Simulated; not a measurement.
Species: neutral francium. Configuration: [Xe] 4f14 5d10 6s1 6p6 7s1 6d1 (not the ground configuration). Calculated with a radial shooting solver on a logarithmic mesh with Libxc functionals: scalar-relativistic Kohn-Sham, BLYP, spin-polarised, spherical densities, finite nucleus; open shells are filled with parallel spins first (spin-orbit coupling, left out, can overturn this in heavy ions); Fermi nuclear charge, rms radius 5.6951 fm.

Local quantities along the radius. ELF = 1/(1 + alpha^2) is the electron localisation function; alpha = (tau - tau_W)/tau_unif compares the Pauli kinetic energy density with that of the uniform gas (summed over spins); 4 pi r^2 rho is in e/bohr. tau is taken from the large components.

r (bohr)    ELF    alpha  4 pi r^2 rho
0.001596  0.999  0.02687         30.73
0.001888  0.999  0.02972         37.85
0.002233  0.999  0.03343         46.16
0.002642  0.999  0.03834         55.68
0.003125  0.998  0.04495         66.28
0.003697  0.997  0.05407         77.67
0.004373  0.996  0.06697         89.38
0.005173  0.993  0.08572         100.7
0.00612   0.987   0.1139         110.7
0.007239  0.976   0.1575         118.4
0.008633  0.949   0.2313         122.9
0.01021   0.892   0.3472         123.3
0.01208   0.778   0.5336         120.2
0.01429   0.603   0.8119         114.9
0.0169    0.431    1.149         110.2
0.02      0.341    1.389         109.5
0.02365   0.355    1.347         115.5
0.02798   0.464    1.074         129.0
0.0331    0.614   0.7927         146.9
0.03916   0.719   0.6259         162.4
0.04632   0.740   0.5928         168.0
0.05523   0.658   0.7205         159.9
0.06534   0.487    1.026         144.1
0.07729   0.358    1.339         132.9
0.09143   0.393    1.242         136.3
0.1082    0.563   0.8806         151.0
0.1279    0.695   0.6626         159.7
0.1513    0.683   0.6817         147.1
0.179     0.490    1.020         118.1
0.2118    0.302    1.520         96.18
0.2505    0.386    1.262         97.03
0.2987    0.631   0.7647         109.6
0.3534    0.719   0.6255         107.3
0.418     0.642   0.7471         84.10
0.4945    0.427    1.157         56.07
0.585     0.313    1.482         39.18
0.692     0.466    1.071         33.53
0.8186    0.654   0.7274         29.86
0.9683    0.643   0.7449         23.15
1.145     0.478    1.046         15.47
1.355     0.330    1.424         10.02
1.603     0.364    1.323         7.193
1.911     0.542   0.9194         5.497
2.261     0.620   0.7833         3.999
2.675     0.516   0.9682         2.568
3.164     0.337    1.404         1.508
3.743     0.276    1.622        0.8989
4.427     0.355    1.348        0.5842
5.237     0.437    1.134        0.3874
6.195     0.386    1.262        0.2327
7.329     0.220    1.885        0.1179
8.669     0.073    3.553       0.04903
10.34     0.014    8.287       0.01580
12.23     0.002    20.93      0.004394
14.47     0.000    56.87      0.001007
17.11     0.000    165.9     0.0001870

On this mesh the ELF has minima near r = 0.020, 0.077, 0.21, 0.58, 1.4, 3.7 bohr, which separate the shells, and maxima near 0.046 (0.74), 0.13 (0.69), 0.35 (0.72), 0.82 (0.65), 2.3 (0.62), 5.2 (0.44).

Timing: the run behind this took 0.31 s of wall time on one thread (processor not recorded).
